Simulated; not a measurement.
Es3+, 96 electrons, occupied as [Rn] 5f10 (the NIST ground configuration).

Calculated with a radial shooting solver on a logarithmic mesh with Libxc functionals: scalar-relativistic Kohn-Sham, XLYP, spin-polarised, spherical densities, finite nucleus; open shells are filled with parallel spins first (spin-orbit coupling, left out, can overturn this in heavy ions); Fermi nuclear charge, rms radius 5.85 fm (estimated from 0.836 A^(1/3) + 0.57 fm).

Energy parts (Ry):
part                        energy
total                  -67591.6533
kinetic                 82141.2992
electron-nucleus      -173335.1634
Hartree                 24686.2298
exchange-correlation    -1084.0189

Orbitals (lengths in bohr, moments of r in powers of bohr):
| orbital | occ. | eigenvalue (Ry) | <1/r> |
|---|---|---|---|
| 1s up | 1 | -10218.94 | 140.8 |
| 1s down | 1 | -10218.94 | 140.8 |
| 2s up | 1 | -1968.445 | 33.26 |
| 2s down | 1 | -1968.443 | 33.26 |
| 2p up | 3 | -1590.244 | 26.56 |
| 2p down | 3 | -1590.243 | 26.56 |
| 3s up | 1 | -510.0690 | 12.17 |
| 3s down | 1 | -510.0274 | 12.17 |
| 3p up | 3 | -406.8270 | 10.31 |
| 3p down | 3 | -406.7827 | 10.31 |
| 3d up | 5 | -327.0601 | 9.474 |
| 3d down | 5 | -327.0251 | 9.475 |
| 4s up | 1 | -136.9082 | 5.332 |
| 4s down | 1 | -136.8817 | 5.331 |
| 4p up | 3 | -103.2792 | 4.593 |
| 4p down | 3 | -103.2575 | 4.593 |
| 4d up | 5 | -72.90451 | 4.144 |
| 4d down | 5 | -72.88011 | 4.144 |
| 4f up | 7 | -41.99501 | 3.806 |
| 4f down | 7 | -41.95557 | 3.806 |
| 5s up | 1 | -33.04863 | 2.461 |
| 5s down | 1 | -32.92315 | 2.466 |
| 5p up | 3 | -22.30537 | 2.095 |
| 5p down | 3 | -22.14558 | 2.100 |
| 5d up | 5 | -11.96304 | 1.760 |
| 5d down | 5 | -11.77920 | 1.763 |
| 5f up | 7 | -2.55365 | 1.220 |
| 5f down | 3 | -2.37954 | 1.207 |
| 6s up | 1 | -6.44344 | 1.055 |
| 6s down | 1 | -6.28996 | 1.047 |
| 6p up | 3 | -3.87812 | 0.8238 |
| 6p down | 3 | -3.77089 | 0.8134 |
| 6d up | 0 | -1.75607 | 0.5360 |
| 6d down | 0 | -1.71142 | 0.5238 |
| 7s up | 0 | -1.82707 | 0.4233 |
| 7s down | 0 | -1.80330 | 0.4191 |
| 7p up | 0 | -1.29987 | 0.3427 |
| 7p down | 0 | -1.28403 | 0.3403 |

The highest occupied level is 5f down at -32.375 eV. The spin density at the nucleus is -14.45 e/bohr^3 (1s 0.03, 2s -2.69, 3s -19.48, 4s 18.59, 5s -65.74, 6s 54.85). Summed over all electrons, <r^2> = 48.81 bohr^2, which gives a Langevin (diamagnetic) susceptibility term of -38.7 x 10^-6 cm^3/mol. Spin moment in Bohr magnetons: 4. For comparison, the ionisation energy in NIST's Atomic Spectra Database is 38.8 eV (semi-empirical). In exact Kohn-Sham theory the highest level is minus the ionisation energy, but local and semilocal functionals leave it too shallow, through self-interaction and a potential that decays too fast; potentials with the right tail come closer. The electron density at the nucleus is 1.257e+07 e/bohr^3 (large components only).

Cost: the run behind this took 0.52 s of wall time on one thread (processor not recorded).
